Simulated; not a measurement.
Reactions of `CBP`.

Computed with an electronic-structure code on PBE0-D4/def2-TZVP structures; ΔE is electronic, products minus reactants. CCSD(T)/CBS adds triple-zeta CCSD(T) − MP2 to the extrapolated MP2 energy (def2 sets, frozen cores). This one scheme is used for every species, atoms too. DFT in def2-TZVPP. Open shells (•) are unrestricted, without spin–orbit coupling. Spin–orbit coupling would lower the free atoms: a little for B, C. For Ge outer-core shells are correlated without core-valence functions, so the limit isn't a true one: a few kJ/mol of doubt a bond, and 10 to 20 or more in all where bonds break to atoms. Scalar relativity is left out up to krypton. One conformer a species, not always the lowest.

```tsv
reaction	PBE-D4 (eV)	PBE0-D4 (eV)	ωB97X-V (eV)	r2SCAN-D4 (eV)
`CBP` + `[NH2][ZnH]` → `P[NH][ZnH]` + `BC`	0.61	0.55	0.45	0.57
`CBP` + `CSP` → `PBSP` + `CC`	-0.93	-0.92	-0.87	-0.91
`CBP` + H₂S → `PS` + `BC`	0.34	0.32	0.28	0.33
`CBP` + `C#CCOC` → `C#CBP` + `CCOC`	-0.48	-0.45	-0.43	-0.50
`CBP` + `CC(=O)O` → `CBOC(C)=O` + PH₃	-0.74	-0.78	-0.88	-0.81
`CBP` + `O=C[SiH](O)S` → `O[SiH](P)S` + `CBC=O`	-0.03	-0.04	-0.03	-0.01
`CBP` + `F[SiH2][AlH2]` → `C[BH][AlH2]` + `F[SiH2]P`	0.42	0.41	0.37	0.41
`CBP` + `BN[SiH2]F` → `BBC` + `F[SiH2]NP`	2.01	2.00	1.93	2.03
`CBP` + `[OH][GeH2][CH2][SiH3]` → `[SiH3][CH2][GeH2][PH2]` + `CBO`	-1.24	-1.25	-1.19	-1.20
`CBP` → B• + C• + 6 H• + P•	31.87	31.59	31.72	31.64
```

Problem. Give the CCSD(T)/CBS values in the same order. (Estimate.)

Solution. The program gave: 0.48, -0.92, 0.30, -0.47, -0.89, -0.02, 0.37, 2.01, -1.21, 31.34 eV.

Largest T1 diagnostic: 0.017, for `C#CBP`.

Wall times of runs on species here (3 to 13 atoms): PBE-D4/def2-TZVPP single point (27 runs), 0.2 to 6 s each; r2SCAN-D4/def2-TZVPP single point (27 runs), 0.45 to 10 s each; PBE0-D4/def2-TZVP relaxation (27 runs), 0.6 s to 2.2 min each; PBE0-D4/def2-TZVP vibrational analysis (25 runs), 2.9 s to 5.2 min each. They ran on 2 to 4 threads of various AMD EPYC, Arm Neoverse and Intel Xeon processors (where recorded). Some hosts were shared, and the program was a development build.
